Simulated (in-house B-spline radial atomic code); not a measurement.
Inner-shell binding energies (edges) and X-ray emission energies of free atoms and ions, as differences of relaxed hole-state energies with first-order Breit, QED and recoil terms, without correlation or multiplet splittings, in NIST's listed ground configurations. For neutral atoms such line energies lie within some 1 to 5 eV of tabulated X-ray lines (up to 20 eV for the heaviest). Removing outer electrons raises all edges nearly alike, so lines move far less than edges. K = 1s, L1 = 2s, M5 = 3d5/2, N7 = 4f7/2. A dash marks a subshell that is part filled or wasn't run, or a line left out. Computed with a B-spline radial code for spherical atoms: Dirac-Hartree-Fock, average of the configuration, finite nuclei.

```csv
ion,configuration,K edge (eV),L1 edge (eV),M5 edge (eV),M5-N7 (eV)
Po,[Xe] 4f14 5d10 6s2 6p4,93102,16941.7,2688.34,2503.35
Po+,[Xe] 4f14 5d10 6s2 6p3,93111.6,16951.2,2697.79,2503.37
Po2+,[Xe] 4f14 5d10 6s2 6p2,93122.2,16961.7,2708.3,2503.41
Po3+,[Xe] 4f14 5d10 6s2 6p1,?,?,?,?
Po4+,[Xe] 4f14 5d10 6s2,?,?,?,?
Po6+,[Xe] 4f14 5d10,93176.7,17015.4,2761.83,2503.79
```

**Question.** Fill in the row of Po3+.

**Answer.** K edge (eV): 93133.8; L1 edge (eV): 16973.2; M5 edge (eV): 2719.73; M5-N7 (eV): 2503.48.

**Question.** Fill in the row of Po4+.

**Answer.** K edge (eV): 93146.3; L1 edge (eV): 16985.6; M5 edge (eV): 2731.98; M5-N7 (eV): 2503.56.

Timing: 30 timed runs behind this took 1.2 to 2.1 s of wall time each (median 1.6 s), on one thread (processor not recorded).
